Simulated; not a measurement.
```yaml
crystal:
  periodic: [false, false, false]
  atoms:
    - {symbol: C, position_ang: [3.210824, -0.012214, -1.622480]}
    - {symbol: O, position_ang: [1.839602, 0.213733, -1.599737]}
    - {symbol: Zr, position_ang: [0.048196, 0.384350, -1.003393]}
    - {symbol: Cl, position_ang: [-1.229829, -1.053604, -2.403423]}
    - {symbol: Cl, position_ang: [-0.571146, 2.616282, -1.539654]}
    - {symbol: C, position_ang: [0.688152, 0.674558, 1.405245]}
    - {symbol: C, position_ang: [0.822402, -0.704094, 1.124760]}
    - {symbol: C, position_ang: [-0.459360, -1.214751, 0.852937]}
    - {symbol: C, position_ang: [-1.410597, -0.161413, 0.964232]}
    - {symbol: Si, position_ang: [-3.252230, -0.313063, 0.702825]}
    - {symbol: C, position_ang: [-0.679674, 1.002060, 1.317647]}
    - {symbol: H, position_ang: [3.444489, -0.833839, -2.306130]}
    - {symbol: H, position_ang: [3.732342, 0.886379, -1.965255]}
    - {symbol: H, position_ang: [3.581870, -0.271243, -0.624108]}
    - {symbol: H, position_ang: [1.492843, 1.360098, 1.631155]}
    - {symbol: H, position_ang: [1.748208, -1.260686, 1.098752]}
    - {symbol: H, position_ang: [-0.688454, -2.232437, 0.570917]}
    - {symbol: H, position_ang: [-3.950691, -0.067371, 1.992439]}
    - {symbol: H, position_ang: [-3.548026, -1.688080, 0.234346]}
    - {symbol: H, position_ang: [-3.723475, 0.686225, -0.288110]}
    - {symbol: H, position_ang: [-1.095415, 1.989108, 1.457045]}
basis:
  gaussian: {orbitals: cc-pVTZ-DK, final_grid: {core_spheres: 1, valence_spheres: 1, degree: 3}}
hamiltonian: {xc: {name: PBE}}
output: {forces: true}
```

```sh
$ dft run in.yaml --threads 4 --pin off --events-out ev --progress --plain --max-ram 66560MiB --backend cuda --devices 0, --max-vram 37GiB
```

Output, abridged:

```
Functional definition: PBE
3122 factors; their error is unknown
mean field evaluation 1: about -139321.4591 eV, gradient 1.0e2 eV
mean field evaluation 2: about -139131.8554 eV, gradient 3.0e2 eV
mean field evaluation 4: about -139340.0940 eV, gradient 5.1e1 eV
mean field evaluation 8: about -139345.4705 eV, gradient 1.0e0 eV
mean field evaluation 32: about -140089.6322 eV, gradient 7.0e-1 eV
mean field evaluation 64: about -140089.5521 eV, gradient 5.8e0 eV
a density is far from that of the atoms, so the factors are made again for it
5084 factors; integrals over basis functions are off by at most 1.5e-4 eV
mean field -140089.51560510 eV, -5148.1947424033 hartree, gradient 2.5e-5 eV, S^2 0.000000; 0 other end points of the search recorded, 0 dependent functions left out
reference -140089.51572567 eV, -5148.1947468340 hartree; 71, 71 occupied and 458, 458 virtual orbitals, 5084 factors
Total energy: -140089.51572567 eV, -5148.1947468340 hartree
Relativity: scalar
Atom 0 at     3.210824    -0.012214    -1.622480 Å, force    61.843673    -9.464567    73.375032 eV/Å
Atom 1 at     1.839602     0.213733    -1.599737 Å, force   -23.756636   -42.984500   -31.218513 eV/Å
Atom 2 at     0.048196     0.384350    -1.003393 Å, force   -11.147182    45.025776    31.096238 eV/Å
Atom 3 at    -1.229829    -1.053604    -2.403423 Å, force   -19.717980   -46.663647    19.597891 eV/Å
Atom 4 at    -0.571146     2.616282    -1.539654 Å, force    30.121799    -9.844208    22.984351 eV/Å
Atom 5 at     0.688152     0.674558     1.405245 Å, force   -51.853589  -165.658944    67.977442 eV/Å
Atom 6 at     0.822402    -0.704094     1.124760 Å, force   -63.022767   188.838851   -84.184711 eV/Å
Atom 7 at    -0.459360    -1.214751     0.852937 Å, force    62.635854    19.149673   -22.206011 eV/Å
Atom 8 at    -1.410597    -0.161413     0.964232 Å, force     4.289075    -3.746364    12.049303 eV/Å
Atom 9 at    -3.252230    -0.313063     0.702825 Å, force  -110.047666   -38.820076   -97.049651 eV/Å
Atom 10 at    -0.679674     1.002060     1.317647 Å, force    47.043794   -49.578683     3.453315 eV/Å
Atom 11 at     3.444489    -0.833839    -2.306130 Å, force     1.140776    25.971932    20.900660 eV/Å
Atom 12 at     3.732342     0.886379    -1.965255 Å, force    -4.061033   -26.833420     5.611867 eV/Å
Atom 13 at     3.581870    -0.271243    -0.624108 Å, force   -56.215901    31.884554   -52.308947 eV/Å
Atom 14 at     1.492843     1.360098     1.631155 Å, force    30.788706     8.883580   -49.360352 eV/Å
Atom 15 at     1.748208    -1.260686     1.098752 Å, force   -21.049444   -10.744847     0.054918 eV/Å
Atom 16 at    -0.688454    -2.232437     0.570917 Å, force     4.388768     5.385952     3.374718 eV/Å
Atom 17 at    -3.950691    -0.067371     1.992439 Å, force    23.192936   -18.386574     6.608531 eV/Å
Atom 18 at    -3.548026    -1.688080     0.234346 Å, force   106.647351   124.441893    58.507585 eV/Å
Atom 19 at    -3.723475     0.686225    -0.288110 Å, force    -7.395528   -26.800462     9.345273 eV/Å
Atom 20 at    -1.095415     1.989108     1.457045 Å, force    -3.825005    -0.055918     1.391061 eV/Å
Dipole moment:     2.900503    -0.846609     3.653433 e Å
```

In this input the integration grid is far too coarse. The calculation finished and met its thresholds. The result belongs to that input, not to the molecule as meant.
